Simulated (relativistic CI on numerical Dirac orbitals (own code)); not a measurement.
## What each ingredient does to the levels of Rg⁵¹⁺

Base calculation: Dirac-Coulomb-Breit CI, orbitals from a KLI potential per configuration, model QED, unscaled Slater integrals.

Configuration list (outside the closed core [Kr]): 4d10 4f14, 4d10 4f13 5s, 4d10 4f12 5s2, 4d10 4f13 5p, 4d10 4f12 5s 5p, 4d9 4f14 5s, 4d10 4f13 5d, 4d9 4f13 5s2, 4d10 4f12 5s 5d, 4d10 4f12 5p2, 4d10 4f13 5f, 4d9 4f13 5s 5p, 4d9 4f14 5p, 4d10 4f12 5p 5d, 4d10 4f13 6s, 4d8 4f14 5s2. Levels of other configurations are missing.

The lowest level and the first level of each name with at least 55 % of one term (blank where a level has no safe partner in the second run):

```csv
Level,Base (eV),Shift (eV)
4d10 4f14 1S_0,0.000,0.000
4d10 4f13 5s 3F°_4,394.395,+0.124
4d10 4f13 5s 3F°_2,430.347,+0.203
4d10 4f13 5p 3D_3,506.179,+0.227
4d10 4f13 5p 3G_3,542.324,-0.069
4d10 4f13 5p 3G_5,773.504,-0.071
4d10 4f13 5p 3F_4,777.973,-0.083
4d10 4f12 5s2 3H_6,800.792,+1.555
4d10 4f12 5s2 3F_4,802.875,+1.703
4d10 4f13 5p 3D_1,807.060,+0.634
4d10 4f12 5s2 3P_0,824.271,+2.556
4d10 4f12 5s2 3H_5,835.797,+1.546
4d10 4f12 5s2 3F_3,839.235,+1.710
4d10 4f12 5s2 3P_2,846.376,+1.950
```

At this charge energies of transitions that change n are usually good to better than 1 %, and those within a shell (Δn = 0) to a few per cent.

(1) One thing was changed in a second run, which moved the levels as shown. Which?
A. Breit term removed
B. QED terms removed
C. configuration mixing switched off
D. valence Slater integrals scaled by 0.9

Answers

(1) C. Configuration mixing switched off. Without mixing, levels that were pushed by configurations of the same parity and J return to their single-configuration places.

LS names give the leading component of a level, which can be under half, so a name can repeat, a term be missing and a line seem to break the LS rules.

Of two timed runs behind this, the shorter took 1.6 s of wall time and the longer 1.7 s, on one thread (processor not recorded).
